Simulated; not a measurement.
Charge is removed step by step from the 6d level of the neptunium ion Np+, starting from [Rn] 5f4 6d1 7s1. Method: scalar-relativistic Kohn-Sham, PBE, spin-unpolarised, spherical densities, point nucleus; computed with a radial shooting solver on a logarithmic mesh with Libxc functionals.

| removed (e) | E - E(0) (eV) | eigenvalue (eV) | E minus straight line (eV) |
|---|---|---|---|
| 0 | 0.000 | -7.896 | 0.000 |
| 0.25 | 2.192 | -9.656 | -0.692 |
| 0.5 | 4.833 | -11.491 | -0.934 |
| 0.75 | 7.941 | -13.395 | -0.709 |
| 1 | 11.533 | -15.360 | 0.000 |

Removing the whole electron costs 11.533 eV by Delta-SCF, against 7.896 eV from minus the eigenvalue at the starting occupation. Slater's transition state (half an electron removed) gives 11.491 eV. Integrating minus the eigenvalue over the occupation (Janak's theorem) gives 11.537 eV. In this scalar-relativistic scheme the density is built from large components alone, so the theorem holds only approximately. The mean slope of the eigenvalue, de/dn, is 7.46 eV per electron.

Run times: 5 timed runs behind this needed 0.2 to 0.21 s of wall time each (median 0.2 s), on one thread (processor not recorded).
